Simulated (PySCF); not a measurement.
A GIAO shielding run with PySCF 2.14 (density fitting, non-relativistic, gas phase) on `InChI=1S/C2H11FN2Si2/c1-4-2-6-5-7-3/h4-5H,2,6-7H2,1H3`:

```
$ OMP_NUM_THREADS=1 python probes_run.py task.json out

{"job": {"kind": "nmr", "xc": "PBE0", "basis": "pcSseg-1"}, "charge": 0, "multiplicity": 1}
C     -2.942855    -0.084689    -0.392179
N     -2.134316     0.895026     0.297466
C     -0.820910     1.080993    -0.300232
Si     0.282280    -0.455332    -0.064817
N      1.912980     0.067944    -0.334276
Si     3.331496    -0.898414    -0.429090
F      4.524190     0.166851    -0.612672
H     -2.477355    -1.063395    -0.284466
H     -3.930073    -0.114920     0.066311
H     -3.059298     0.123387    -1.467724
H     -2.630333     1.782995     0.302825
H     -0.360861     1.937729     0.198129
H     -0.894522     1.340681    -1.370876
H      0.034728    -1.503473    -1.063358
H      0.110499    -0.999337     1.286342
H      2.082576     1.060199    -0.290515
H      3.341189    -1.723271    -1.624828
H      3.621827    -1.606656     0.807541
```

Hardware: 1 thread of an Arm Neoverse N1, shared host. The job also computes population analyses, field gradients.

**Question.** How large is the calculation?

**Answer.** 74 electrons, 188 basis functions and 1015 auxiliary functions.

**Question.** How long does it take, and how much memory does it need?

**Answer.** 52 s of wall time, with 12 SCF cycles and 5 response iterations; peak memory 0.84 GiB. Times on a shared host scatter by some tens of per cent.
